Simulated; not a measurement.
Reactions of `C[O][SnH]([OH])[OH]`.

Program: an electronic-structure code. Geometries: PBE0-D4/def2-TZVP. ΔE: electronic, gas phase. CCSD(T)/CBS is the MP2 limit (def2-TZVPP, def2-QZVPP) plus CCSD(T) − MP2 in def2-TZVPP, frozen cores. This one scheme is used for every species. Functionals use def2-TZVPP. Open shells (•) are unrestricted, without spin–orbit coupling. Elements past krypton have def2 core potentials. For Br, Sn outer-core shells are correlated without core-valence functions, which leaves a few kJ/mol of doubt a bond. Scalar relativity is left out up to krypton. One conformer a species, not always the lowest.

```json
{"reaction": "`C[O][SnH]([OH])[OH]` → `[OH]`• + `C[O][SnH][OH]`•", "CCSD(T)/CBS(def2) (eV)": "?"}
{"reaction": "`C[O][SnH]([OH])[OH]` + H₂ → `[OH][SnH2][OH]` + CH₃OH", "CCSD(T)/CBS(def2) (eV)": "0.16"}
{"reaction": "`C[O][SnH]([OH])[OH]` → H₂O + `C[O][Sn][OH]`", "CCSD(T)/CBS(def2) (eV)": "?"}
{"reaction": "`C[O][SnH]([OH])[OH]` + HBr → `C[O][SnH]([OH])[Br]` + H₂O", "CCSD(T)/CBS(def2) (eV)": "-0.87"}
{"reaction": "`C[O][SnH]([OH])[OH]` + H₂ → `C[O][SnH2][OH]` + H₂O", "CCSD(T)/CBS(def2) (eV)": "0.21"}
{"reaction": "`C[O][SnH]([OH])[OH]` + `CCC(=O)O` → `CCC(=O)OC` + `[OH][SnH]([OH])[OH]`", "CCSD(T)/CBS(def2) (eV)": "-0.18"}
{"reaction": "`C[O][SnH]([OH])[OH]` + H₂O → `[OH][SnH]([OH])[OH]` + CH₃OH", "CCSD(T)/CBS(def2) (eV)": "0.01"}
{"reaction": "`C[O][SnH]([OH])[OH]` + CH₄ → `C[O][SnH]([CH3])[OH]` + H₂O", "CCSD(T)/CBS(def2) (eV)": "?"}
{"reaction": "`C[O][SnH]([OH])[OH]` → CH₃OH + `[OH][Sn][OH]`", "CCSD(T)/CBS(def2) (eV)": "-0.17"}
```

Task: Fill in the missing values. (An estimate is asked.)

Result: Computed: `C[O][SnH]([OH])[OH]` → `[OH]`• + `C[O][SnH][OH]`•: +4.30 eV; `C[O][SnH]([OH])[OH]` → H₂O + `C[O][Sn][OH]`: -0.17 eV; `C[O][SnH]([OH])[OH]` + CH₄ → `C[O][SnH]([CH3])[OH]` + H₂O: +0.46 eV.

Largest T1 diagnostic: 0.019, for `C[O][SnH][OH]`•.

Wall-clock times of runs on species here (2 to 14 atoms): PBE0-D4/def2-TZVPP single point (17 runs), 0.05 to 47 s each on 2 to 4 threads, plus one NVIDIA H100 GPU for one of the runs; PBE0-D4/def2-TZVP vibrational analysis (13 runs), 0.15 s to 2.1 min each on 2 to 4 threads, plus one NVIDIA H100 GPU for one of the runs. They ran on various AMD EPYC, Arm Neoverse and Intel Xeon processors (where recorded). Some hosts and some GPUs were shared, and the program was a development build.
